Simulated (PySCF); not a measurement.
Extrapolating along a basis family

System: CH4AlFS (SMILES [CH3][Al]([F])[SH]), singlet, at a GFN2-xTB geometry (such geometries of metal compounds can be far from the true shape). Level: DF-R2SCAN/cc-pV(D+d)Z (PySCF). Sums are taken with unrounded values, so a last digit can differ.

Input for PySCF:
```python
from pyscf import gto, scf, dft

mol = gto.Mole()
mol.atom = '''
    Al   -0.336867    0.220389   -0.170901
    F    -1.850896   -0.361585   -0.475775
    C     0.145298    2.099588   -0.572787
    H     0.965307    2.174216   -1.290257
    H     0.459369    2.647960    0.317941
    H    -0.712782    2.623357   -0.997031
    S     1.088213   -1.210511    0.698944
    H     2.042244   -0.285689    0.726647
'''
mol.basis = 'cc-pv(d+d)z'
mol.charge = 0
mol.spin = 0
mol.verbose = 4
mol.max_memory = 1800
mol.build()

mf = dft.RKS(mol)
mf.xc = 'r2scan'
mf = mf.density_fit(auxbasis='def2-universal-jkfit')
mf.kernel()
```

The same job in three bases:

| basis | X | SCF energy (Eh) |
|---|---|---|
| cc-pV(D+d)Z | 2 | -780.998138 |
| cc-pV(T+d)Z | 3 | -781.079261 |
| cc-pV(Q+d)Z | 4 | -781.099661 |

Task: Estimate the basis-set limit.

Result: For E(X) = E∞ + A exp(-bX) three points give E∞ = E3 - (E3 - E2)²/(E1 + E3 - 2 E2) = -781.099661 - (-0.020400)²/(0.060724) = -781.10651 Eh, so the largest basis still lies 6.9 mEh above this estimate. The second step gains 0.25 of the first. The exponential form is used since the steps shrink steadily here. These limits are estimates from the fitted forms, not computed values.
